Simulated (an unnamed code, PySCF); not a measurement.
The PySCF input:
```python
from pyscf import gto, scf, dft

mol = gto.M(
    atom='''
Cl    3.06833210   -0.78087770   -0.22114493
B     1.39523143   -0.24456683   -0.09728063
N     1.03244511    1.07272525   -0.03479517
B    -0.29520844    1.38750646    0.06020797
Cl   -0.89170251    3.04242700    0.14778879
N    -1.33483110    0.36323038    0.09690349
B    -0.94591461   -0.98281881    0.03187894
Cl   -2.17287253   -2.25764566    0.07322953
N     0.41139037   -1.32269852   -0.06578195
H    -2.30776230    0.62705470    0.16750697
H     0.71031960   -2.28682052   -0.11367042
''',
    basis='sto-3g',
    charge=-1,
    verbose=4,
)

mf = dft.RKS(mol)
mf.xc = 'b3lyp'
mf.grids.atom_grid = (99, 590)
mf.grids.prune = None
mf.kernel()
```

### Question
Write the same job for the unnamed code.

### Answer
One answer among several that fit: 
Unnamed-code input:
```yaml
crystal:
  periodic: [false, false, false]
  atoms:
    - {symbol: Cl, position_ang: [3.06833210, -0.78087770, -0.22114493]}
    - {symbol: B, position_ang: [1.39523143, -0.24456683, -0.09728063]}
    - {symbol: N, position_ang: [1.03244511, 1.07272525, -0.03479517]}
    - {symbol: B, position_ang: [-0.29520844, 1.38750646, 0.06020797]}
    - {symbol: Cl, position_ang: [-0.89170251, 3.04242700, 0.14778879]}
    - {symbol: N, position_ang: [-1.33483110, 0.36323038, 0.09690349]}
    - {symbol: B, position_ang: [-0.94591461, -0.98281881, 0.03187894]}
    - {symbol: Cl, position_ang: [-2.17287253, -2.25764566, 0.07322953]}
    - {symbol: N, position_ang: [0.41139037, -1.32269852, -0.06578195]}
    - {symbol: H, position_ang: [-2.30776230, 0.62705470, 0.16750697]}
    - {symbol: H, position_ang: [0.71031960, -2.28682052, -0.11367042]}
basis:
  gaussian:
    orbitals: STO-3G
hamiltonian:
  xc: b3lyp
total_charge: -1
accuracy: high
```

Both were run: PySCF gave -1602.846259 Eh and the unnamed code -1602.846259 Eh, 0.000 mEh apart.
